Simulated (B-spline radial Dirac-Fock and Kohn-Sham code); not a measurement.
# Compton profile of Rn³⁴⁺

System: Rn³⁴⁺, [Kr] 4d10 4f6.

Input file task.json (cfg lists n, l and occupation; rrms is the nuclear radius in fm):

```json
{"items": [{
  "Z": 86,
  "q": 34,
  "cfg": [[1, 0, 2], [2, 0, 2], [2, 1, 6], [3, 0, 2], [3, 1, 6], [3, 2, 10], [4, 0, 2], [4, 1, 6], [4, 2, 10], [4, 3, 6]],
  "A": 222,
  "rrms": 5.6915,
  "do": ["scatter"],
  "s": [0.0, 0.05, 0.1, 0.15, 0.2, 0.25, 0.3, 0.35, 0.4, 0.45, 0.5, 0.6, 0.7, 0.8, 0.9, 1.0, 1.1, 1.2, 1.4, 1.6, 1.8, 2.0, 2.5, 3.0, 3.5, 4.0, 5.0, 6.0],
  "pz": [0, 0.1, 0.2, 0.3, 0.4, 0.5, 0.6, 0.8, 1.0, 1.2, 1.4, 1.6, 1.8, 2.0, 2.5, 3.0, 4.0, 5.0, 7.0, 10.0, 15.0, 20.0, 30.0, 40.0, 60.0, 100.0],
  "hv_scatter": [2000, 8047.8, 17479.3, 20000, 30000, 50000, 100000, 1000000]
}]}
```

Launch: `python xray_run.py task.json out`

Model: the impulse approximation on relativistic Hartree-Fock (Dirac-Fock) wave functions, averaged over the configuration. Program: a B-spline atomic structure program. pz is in atomic units of momentum; subshell profiles are per electron, for a selection of subshells; open shells are spread over both j values by their weights.

```csv
pz,J total,J 1s1/2,J 2p1/2,J 3d5/2,J 4f7/2
0,2.418,0.00824,0.0142,0.0272,0.0469
0.5,2.413,0.00823,0.0142,0.0272,0.0469
0.6,2.410,0.00823,0.0142,0.0272,0.0469
0.8,2.404,0.00823,0.0142,0.0272,0.0469
1,2.396,0.00823,0.0142,0.0272,0.0469
1.2,2.385,0.00823,0.0142,0.0272,0.0469
1.4,2.373,0.00823,0.0142,0.0272,0.0469
1.6,2.360,0.00823,0.0142,0.0272,0.0469
1.8,2.344,0.00823,0.0142,0.0272,0.0469
2,2.326,0.00822,0.0142,0.0272,0.0469
2.5,2.272,0.00822,0.0142,0.0272,0.0469
3,2.205,0.00821,0.0142,0.0272,0.0469
4,2.032,0.00819,0.0142,0.0271,0.0465
5,1.820,0.00817,0.0142,0.0271,0.0452
7,1.364,0.00810,0.0141,0.0266,0.0387
10,0.8535,0.00797,0.0139,0.0243,0.0231
15,0.4570,0.00766,0.0131,0.0169,0.00632
20,0.2692,0.00725,0.0116,0.00940,0.00151
30,0.1082,0.00625,0.00763,0.00215,0.000101
40,0.05128,0.00516,0.00436,0.000470,9.84e-06
60,0.01661,0.00322,0.00126,3.15e-05,< 1e-6
100,0.003734,0.00114,0.000146,< 1e-6,< 1e-6
```

J(0) = 2.418. The 4d5/2 subshell gives the largest part, 15 %.

Mean momentum ⟨p⟩ by subshell (a.u.): 1s1/2 98.3, 2s1/2 35.0, 2p1/2 45.7, 2p3/2 38.2, 3s1/2 17.6, 3p1/2 21.0, 3p3/2 18.7, 3d3/2 22.5, 3d5/2 21.8, 4s1/2 9.83, 4p1/2 11.1, 4p3/2 10.2, 4d3/2 11.5, 4d5/2 11.2, 4f5/2 12.4, 4f7/2 12.3.

Values without a named source are computed, but for edge energies of neutral atoms, which are taken from tables.
